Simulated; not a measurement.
The input (input.yaml):

```yaml
crystal:
  periodic: [false, false, false]
  atoms:
    - { symbol: B, position_ang: [0.0, 0.0, 0.0] }
    - { symbol: F, position_ang: [0.0, 0.0, 1.67] }
    - { symbol: F, position_ang: [1.1431, 0.0, -0.66] }
    - { symbol: F, position_ang: [-1.1431, 0.0, -0.66] }
    - { symbol: Cl, position_ang: [0.0903, -2.0478, 0.6811] }
    - { symbol: H, position_ang: [0.047, -1.0669, 1.6505] }
basis:
  gaussian: { orbitals: def2-SVP }
hamiltonian:
  xc: b3lyp
  dispersion: d4
relax:
  f_tol: 0.15
  max_steps: 25
  restrain:
    - { distance: [0, 4], at: 1.86, k: 30.0 }
    - { distance: [5, 1], at: 0.92, k: 30.0 }
    - { distance: [0, 1], at: 2.52, k: 30.0 }
    - { distance: [5, 4], at: 2.57, k: 30.0 }
```

Launched with:

```bash
$ dft run input.yaml --threads 1 --pin off --max-ram 2048MiB --backend cpu --events-out ev --progress --plain --runs-dir out
```

Hardware: 1 thread of Arm Neoverse V1, on a shared host.

**Question.** Roughly how long does this run take, and how much memory?

**Answer.** 28 s, with a peak of 0.15 GiB, for 9 ionic steps.
